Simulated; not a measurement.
All-electron atom: Ta3+ in [Kr] 4d10 4f14 5s2 5p4 5d2 5f2 (not the ground configuration). Calculated with a radial shooting solver on a logarithmic mesh with Libxc functionals: scalar-relativistic Kohn-Sham, PBEsol, spin-unpolarised, spherical densities, finite nucleus; Fermi nuclear charge, rms radius 5.3507 fm.

Normalised radial functions P(r) = r R(r), r in bohr:

```
   r/bohr * 4f (the largest magnitude, 1.23, reaches the edge; | marks zero)
 0.000799 *
 0.001271 *
 0.002021 *
 0.003214 *
 0.005112 *
  0.00813 *
  0.01293 *
  0.02057 *
  0.03271 *
  0.05202 |*
  0.08273 |   *
   0.1316 |             *
   0.2093 |                               *
   0.3328 |                                                   *
   0.5293 |                                                      *
   0.8419 |                                    *
    1.339 |               *
    2.129 |   *
     3.36 *
    5.343 *
    8.498 *
```

4f: eigenvalue -71.070 eV, 0 radial nodes, <r> = 0.627 bohr, 90 % of the charge inside 1.04 bohr.

The run behind this took 0.15 s of wall time on one thread of Arm Neoverse V2. The host was shared with other jobs, which can slow a run.
